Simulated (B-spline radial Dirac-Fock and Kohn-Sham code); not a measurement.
**Compton profile of Th**

System: the free thorium atom, configuration 1s2 2s2 2p6 3s2 3p6 3d10 4s2 4p6 4d10 4f14 5s2 5p6 5d10 5f2 6s2 6p6 6d2 (an excited configuration).

Calculated with a B-spline atomic structure program, using the impulse approximation on configuration-average Dirac-Fock orbitals. pz is in atomic units of momentum; subshell profiles are per electron, for a selection of subshells; open shells are spread over both j values by their weights.

```
  pz   J total   J 4d5/2   J 4f7/2   J 5d5/2   J 6d5/2
   0     12.08    0.0628    0.0500     0.159     0.738
 0.1     12.05    0.0628    0.0500     0.159     0.738
0.14     12.02    0.0628    0.0500     0.159     0.737
 0.2     11.95    0.0628    0.0500     0.159     0.730
0.29     11.73    0.0628    0.0500     0.159     0.693
0.41     11.20    0.0628    0.0500     0.159     0.586
0.59     10.11    0.0628    0.0500     0.158     0.381
0.84     8.571    0.0628    0.0500     0.158     0.174
 1.2     6.901    0.0628    0.0500     0.155    0.0484
 1.7     5.685    0.0628    0.0500     0.142   0.00811
 2.5     4.508    0.0623    0.0499    0.0989   0.00387
 3.5     3.291    0.0602    0.0494    0.0427   0.00252
   5     2.406    0.0512    0.0465   0.00875  0.000496
 7.1     1.742    0.0309    0.0368   0.00561  0.000224
  10     1.053   0.00985    0.0210   0.00284  0.000124
  15    0.5190   0.00246   0.00580  0.000431  1.79e-05
  21    0.2676   0.00214   0.00112  0.000357  1.46e-05
  30    0.1188  0.000808  0.000109  0.000147  6.07e-06
  42   0.04985  0.000151  7.39e-06  2.78e-05  1.15e-06
  60   0.01861  1.44e-05    < 1e-6  2.65e-06    < 1e-6
  86  0.006737    < 1e-6    < 1e-6    < 1e-6    < 1e-6
```

J(0) = 12.08. The 6p3/2 subshell gives the largest part, 16 %.

Mean momentum ⟨p⟩ by subshell (a.u.): 1s1/2 107, 2s1/2 38.0, 2p1/2 49.4, 2p3/2 40.3, 3s1/2 18.9, 3p1/2 22.5, 3p3/2 19.8, 3d3/2 23.8, 3d5/2 22.9, 4s1/2 10.0, 4p1/2 11.3, 4p3/2 10.2, 4d3/2 11.4, 4d5/2 11.1, 4f5/2 12.0, 4f7/2 11.9, 5s1/2 4.90, 5p1/2 5.26, 5p3/2 4.74, 5d3/2 4.75, 5d5/2 4.59, 5f5/2 2.58, 5f7/2 2.32, 6s1/2 2.01, 6p1/2 2.03, 6p3/2 1.75, 6d3/2 1.01, 6d5/2 0.957.
